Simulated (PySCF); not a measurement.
## Po³⁺ (polonium, charge +3) across methods

[Xe] 4f14 5d10 6s2 6p1, 2P determinant. All numbers are calculated (PySCF 2.14, the spin-free X2C one-electron Hamiltonian (Gaussian nucleus), in x2c-TZVPPall).

```json
{"method": "UHF", "E (hartree)": "-22189.67413", "mean ε 6s α (eV)": "-48.578", "mean ε 6s β (eV)": "-46.177", "mean ε 6p α (eV)": "-34.592", "Σ⟨r²⟩ (bohr²)": "44.63", "⟨S²⟩": "0.755"}
{"method": "r2SCAN", "E (hartree)": "-22195.85", "mean ε 6s α (eV)": "-44.273", "mean ε 6s β (eV)": "-43.266", "mean ε 6p α (eV)": "-30.833", "Σ⟨r²⟩ (bohr²)": "44.30", "⟨S²⟩": "0.752"}
{"method": "revPBE", "E (hartree)": "-22196.53", "mean ε 6s α (eV)": "-43.802", "mean ε 6s β (eV)": "-42.999", "mean ε 6p α (eV)": "-30.444", "Σ⟨r²⟩ (bohr²)": "44.35", "⟨S²⟩": "0.751"}
{"method": "r2SCANh", "E (hartree)": "-22195.74", "mean ε 6s α (eV)": "-44.826", "mean ε 6s β (eV)": "-43.702", "mean ε 6p α (eV)": "-31.290", "Σ⟨r²⟩ (bohr²)": "44.30", "⟨S²⟩": "0.752"}
{"method": "PBE0", "E (hartree)": "-22195.63", "mean ε 6s α (eV)": "-45.337", "mean ε 6s β (eV)": "-44.200", "mean ε 6p α (eV)": "-31.707", "Σ⟨r²⟩ (bohr²)": "44.34", "⟨S²⟩": "0.751"}
{"method": "PBE", "E (hartree)": "-22195.95", "mean ε 6s α (eV)": "-43.893", "mean ε 6s β (eV)": "-43.138", "mean ε 6p α (eV)": "-30.481", "Σ⟨r²⟩ (bohr²)": "44.37", "⟨S²⟩": "0.751"}
{"method": "wB97M-V", "E (hartree)": "-22194.55", "mean ε 6s α (eV)": "-47.731", "mean ε 6s β (eV)": "-46.527", "mean ε 6p α (eV)": "-33.938", "Σ⟨r²⟩ (bohr²)": "44.42", "⟨S²⟩": "0.751"}
```

Q: Estimate the same row for LDA.

A: E (hartree) = -22182.73; mean ε 6s α (eV) = -44.304; mean ε 6s β (eV) = -43.660; mean ε 6p α (eV) = -30.648; Σ⟨r²⟩ (bohr²) = 44.31; ⟨S²⟩ = 0.750.

Spin-orbit coupling, absent here, splits the open shell strongly.
